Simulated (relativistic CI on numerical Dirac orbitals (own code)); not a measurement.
Inner-shell lines of Lr⁷⁹⁺

These numbers are calculated, not measured: Dirac-Coulomb-Breit CI, KLI orbitals optimised for each configuration, a model potential for QED, valence Slater integrals scaled by 0.9 (own radial code, finite nucleus).

Configuration list (outside the closed core 2s2 2p6 3s2 3p6): 1s²3d⁶, 1s3d⁶4p. Levels of other configurations are missing.

The table holds the strongest lines. The upper levels have an inner-shell vacancy. Auger decay, open to those above the ionisation limit, is not computed, and radiative decays to configurations outside the model are missing too. Absolute energies can be off by a few tenths of a per cent, and at this charge the scaling can make term splittings too narrow, so close lines can change order. LS names give the leading component, which can be well under half, for lower levels too. Brackets number the levels in order of energy.

```csv
E (eV),Upper,Lower,A (s⁻¹),gA (s⁻¹)
152591.9,1s3d⁶4p ³I°7 [48],1s²3d⁶ ³H6 [6],2.76e+15,4.14e+16
152605.8,1s3d⁶4p ³I°7 [108],1s²3d⁶ ¹I6 [21],2.76e+15,4.15e+16
152607.3,1s3d⁶4p ³H°6 [106],1s²3d⁶ ³H5 [19],2.45e+15,3.19e+16
153264.9,1s3d⁶4p ³F°4 [95],1s²3d⁶ ³F4 [1],6.03e+15,5.43e+16
153265.1,1s3d⁶4p ³D°3 [112],1s²3d⁶ ³P2 [2],6.32e+15,4.42e+16
153265.6,1s3d⁶4p ³G°5 [96],1s²3d⁶ ³F4 [1],5.87e+15,6.45e+16
153271.7,1s3d⁶4p ³G°5 [175],1s²3d⁶ ³H6 [6],3.07e+15,3.38e+16
153275.3,1s3d⁶4p ⁵D°4 [168],1s²3d⁶ ⁵D4 [4],3.70e+15,3.33e+16
153279.6,1s3d⁶4p ³G°5 [190],1s²3d⁶ ³G5 [7],3.38e+15,3.72e+16
153280.3,1s3d⁶4p ⁵F°5 [177],1s²3d⁶ ⁵D4 [4],5.09e+15,5.59e+16
153280.5,1s3d⁶4p ⁵F°4 [178],1s²3d⁶ ⁵D3 [5],3.68e+15,3.31e+16
153280.5,1s3d⁶4p ³G°4 [243],1s²3d⁶ ³F3 [13],4.36e+15,3.92e+16
153280.8,1s3d⁶4p ³H°6 [193],1s²3d⁶ ³G5 [7],4.49e+15,5.84e+16
153281.2,1s3d⁶4p ³G°3 [212],1s²3d⁶ ³F2 [9],5.06e+15,3.54e+16
153281.2,1s3d⁶4p ³G°3 [214],1s²3d⁶ ³D3 [10],4.47e+15,3.13e+16
153281.4,1s3d⁶4p ³I°7 [189],1s²3d⁶ ³H6 [6],5.32e+15,7.99e+16
153282.0,1s3d⁶4p ³H°5 [240],1s²3d⁶ ¹G4 [12],5.32e+15,5.86e+16
153282.6,1s3d⁶4p ³F°4 [216],1s²3d⁶ ³D3 [10],4.96e+15,4.46e+16
153285.1,1s3d⁶4p ³H°6 [195],1s²3d⁶ ³H6 [6],3.24e+15,4.21e+16
153285.2,1s3d⁶4p ³F°3 [253],1s²3d⁶ ³F3 [13],4.39e+15,3.07e+16
153286.5,1s3d⁶4p ³H°5 [286],1s²3d⁶ ¹I6 [21],3.65e+15,4.02e+16
153290.0,1s3d⁶4p ⁵D°3 [272],1s²3d⁶ ⁵D2 [16],5.47e+15,3.83e+16
153294.4,1s3d⁶4p ³G°5 [348],1s²3d⁶ ³F4 [27],5.84e+15,6.43e+16
153294.6,1s3d⁶4p ³H°6 [293],1s²3d⁶ ³H5 [19],3.38e+15,4.39e+16
153294.8,1s3d⁶4p ⁵F°4 [295],1s²3d⁶ ⁵D3 [20],3.66e+15,3.29e+16
153295.4,1s3d⁶4p ³F°3 [297],1s²3d⁶ ⁵D3 [20],4.53e+15,3.17e+16
153295.8,1s3d⁶4p ³G°5 [290],1s²3d⁶ ³H4 [18],4.70e+15,5.17e+16
153296.8,1s3d⁶4p ¹K°7 [305],1s²3d⁶ ¹I6 [21],5.41e+15,8.11e+16
153298.3,1s3d⁶4p ³F°4 [350],1s²3d⁶ ³F4 [27],4.95e+15,4.45e+16
153298.6,1s3d⁶4p ¹F°3 [360],1s²3d⁶ ¹D2 [28],5.45e+15,3.82e+16
153298.7,1s3d⁶4p ³H°5 [330],1s²3d⁶ ¹G4 [23],4.80e+15,5.28e+16
153300.8,1s3d⁶4p ¹I°6 [312],1s²3d⁶ ¹I6 [21],3.84e+15,4.99e+16
153305.6,1s3d⁶4p ³D°3 [383],1s²3d⁶ ¹D2 [32],4.48e+15,3.14e+16
153311.8,1s3d⁶4p ³G°4 [391],1s²3d⁶ ³F3 [33],5.09e+15,4.58e+16
153312.7,1s3d⁶4p ³G°5 [379],1s²3d⁶ ¹G4 [31],3.57e+15,3.93e+16
```

Run time: the run behind this needed 0.53 s of wall time on one thread (processor not recorded).
